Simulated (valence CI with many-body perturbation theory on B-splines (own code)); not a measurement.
## Bh¹⁰⁰⁺: magnetic and hyperfine properties of the levels

Computed by valence CI with perturbative core correlation (CI+MBPT): five valence electrons over a frozen Dirac-Fock core [He], a basis of 9 s, 9 p, 8 d, 6 f, 3 g, 1 h functions for each j, with the one-electron correlation potential Σ1, the two-electron term Σ2, the three-electron term Σ3, Breit, model QED; selected CI, second order for the rest (own B-spline code, finite nucleus).

No measured spectrum was set against this ion. As an estimate, large intervals hold to a few tenths of a per cent, small ones and those within an open d or f shell to about a per cent. Among the levels kept, up to 1500 cm⁻¹ of a level comes from second order outside the variational space, and about a tenth of that is noise between levels of different J, which matters for small intervals.

A/g_I is the dipole constant over the nuclear g factor μ/I (μ in nuclear magnetons, uniformly magnetised nucleus), B/Q the quadrupole constant per barn. Both hold the static response of the core; the bare values leave it out. Large factors of s and p1/2 electrons are usually good to 5 to 10 %; those of open d and f shells near neutrality can be off by tens of per cent, and small factors of p3/2, d and f electrons come from cancelling terms and can be off by a factor of two or in sign, in half-filled shells by more. B is blank for J = 1/2, where it vanishes, and for nearly pure S terms. Energies count from the lowest level.

Levels are named by their leading jj configuration (3d3/2^4 stands for four electrons in 3d with j = 3/2), which in mixed levels can hold well under half, so a name can repeat and another be missing. Letters in brackets count levels of one name in rising energy.

| Level | E (× 10³ cm⁻¹) | g | A/g_I (MHz) | A/g_I bare | B/Q (MHz/b) | B/Q bare |
| --- | --- | --- | --- | --- | --- | --- |
| (2s^2 2p1/2^2 2p3/2) J=3/2 | 0.00 | 1.259 | 2840000 | 2890000 | 6090000 | 6100000 |
| (2s^2 2p1/2 2p3/2^2) J=3/2 | 69585 | 1.398 | -1.09e+07 | -1.09e+07 | 137000 | 137000 |
| (2s^2 2p1/2 2p3/2^2) J=5/2 | 69701 | 1.113 | 1.67e+07 | 1.67e+07 | -6510 | -6520 |
| (2s^2 2p1/2 2p3/2^2) J=1/2 | 70548 | 0.541 | 7.19e+07 | 7.18e+07 |  |  |
| (2s 2p1/2^2 2p3/2^2) J=5/2 | 74585 | 1.385 | 3.89e+07 | 3.86e+07 | 325000 | 325000 |
| (2s 2p1/2^2 2p3/2^2) J=1/2 | 76097 | 1.893 | 1.83e+08 | 1.82e+08 |  |  |
| (2s 2p1/2^2 2p3/2^2) J=3/2 | 76120 | 1.131 | -3.33e+07 | -3.29e+07 | -276000 | -276000 |
| (2s^2 2p3/2^3) J=3/2 | 140560 | 1.252 | 2880000 | 2930000 | -6270000 | -6280000 |
| (2s^2 2p1/2^2 3s) J=1/2 | 142460 | 1.955 | 5.28e+07 | 5.25e+07 |  |  |
| (2s^2 2p1/2^2 3p1/2) J=1/2 | 143980 | 0.614 | 2.21e+07 | 2.20e+07 |  |  |
| (2s 2p1/2 2p3/2^3) J=3/2 [a] | 144750 | 1.560 | 3.81e+07 | 3.77e+07 | -4770000 | -4770000 |
| (2s 2p1/2 2p3/2^3) J=5/2 | 145060 | 1.235 | 5.30e+07 | 5.27e+07 | -6510000 | -6520000 |
| (2s 2p1/2 2p3/2^3) J=3/2 [b] | 146170 | 0.939 | 926000 | 1180000 | -2380000 | -2380000 |
| (2s 2p1/2 2p3/2^3) J=1/2 | 146190 | 1.294 | -8.08e+07 | -8.00e+07 |  |  |
| (2p1/2^2 2p3/2^3) J=3/2 | 151710 | 1.256 | 2720000 | 2850000 | -6160000 | -6160000 |
| (2s^2 2p1/2^2 3p3/2) J=3/2 | 164620 | 1.300 | 895000 | 918000 | 2020000 | 2020000 |
| (2s^2 2p1/2^2 3d3/2) J=3/2 | 165720 | 0.765 | 505000 | 506000 | 375000 | 376000 |
| (2s^2 2p1/2^2 3d5/2) J=5/2 | 170090 | 1.169 | 164000 | 164000 | 350000 | 352000 |
| (2s^2 2p1/2 2p3/2 3s) J=3/2 [a] | 212450 | 1.617 | 5050000 | 5000000 | 4060000 | 4060000 |
| (2s^2 2p1/2 2p3/2 3s) J=5/2 | 212540 | 1.253 | 2.68e+07 | 2.67e+07 | 6100000 | 6100000 |
| (2s^2 2p1/2 2p3/2 3s) J=1/2 | 212580 | 1.261 | -3.69e+07 | -3.66e+07 |  |  |
| (2s^2 2p1/2 2p3/2 3s) J=3/2 [b] | 212660 | 0.893 | 1.67e+07 | 1.67e+07 | 3390000 | 3390000 |
| (2s^2 2p1/2^2 4s) J=1/2 | 213830 | 1.975 | 2.12e+07 | 2.10e+07 |  |  |
| (2s^2 2p1/2 2p3/2 3p1/2) J=1/2 | 213900 | 1.703 | -2.67e+07 | -2.65e+07 |  |  |
| (2s^2 2p1/2 2p3/2 3p1/2) J=3/2 [a] | 213920 | 1.077 | 1.31e+07 | 1.31e+07 | 1200000 | 1200000 |
| (2s^2 2p1/2 2p3/2 3p1/2) J=5/2 | 213970 | 0.987 | 2.06e+07 | 2.06e+07 | 6070000 | 6070000 |
| (2s^2 2p1/2^2 4p1/2) J=1/2 | 214420 | 0.638 | 9030000 | 9010000 |  |  |
| (2s^2 2p1/2 2p3/2 3p1/2) J=3/2 [b] | 214810 | 1.255 | 4550000 | 4600000 | 6160000 | 6170000 |
| (2s 2p3/2^4) J=1/2 | 216470 | 1.863 | 1.85e+08 | 1.83e+08 |  |  |
| (2s 2p1/2^2 2p3/2 3s) J=5/2 | 216940 | 1.526 | 4.91e+07 | 4.87e+07 | 6150000 | 6160000 |
| (2s 2p1/2^2 2p3/2 3s) J=3/2 [a] | 217380 | 1.356 | 5.48e+07 | 5.44e+07 | 3120000 | 3120000 |
| (2s 2p1/2^2 2p3/2 3s) J=1/2 | 218300 | 0.806 | -7.43e+07 | -7.34e+07 |  |  |
| (2s 2p1/2^2 2p3/2 3s) J=3/2 [b] | 218490 | 1.336 | -1.85e+07 | -1.82e+07 | 4470000 | 4470000 |
| (2s 2p1/2^2 2p3/2 3p1/2) J=5/2 | 218540 | 1.260 | 4.29e+07 | 4.26e+07 | 6090000 | 6100000 |
| (2s 2p1/2^2 2p3/2 3p1/2) J=3/2 [a] | 218590 | 1.582 | 5.41e+07 | 5.36e+07 | 4210000 | 4210000 |
| (2s 2p1/2^2 2p3/2 3p1/2) J=1/2 | 219800 | 1.249 | -6.40e+07 | -6.32e+07 |  |  |
| (2s 2p1/2^2 2p3/2 3p1/2) J=3/2 [b] | 219800 | 0.932 | -2.17e+07 | -2.14e+07 | 3330000 | 3330000 |
| (2p1/2 2p3/2^4) J=1/2 | 221930 | 0.541 | 7.24e+07 | 7.22e+07 |  |  |
| (2s^2 2p1/2^2 4p3/2) J=3/2 | 222940 | 1.315 | 424000 | 434000 | 887000 | 887000 |
| (2s^2 2p1/2^2 4d3/2) J=3/2 | 223360 | 0.780 | 213000 | 213000 | 177000 | 178000 |

Run time: the run behind this took 4.7 min of wall time on one thread of Intel Xeon Platinum 8259CL (Skylake/Cascade Lake). The host was shared with other jobs.
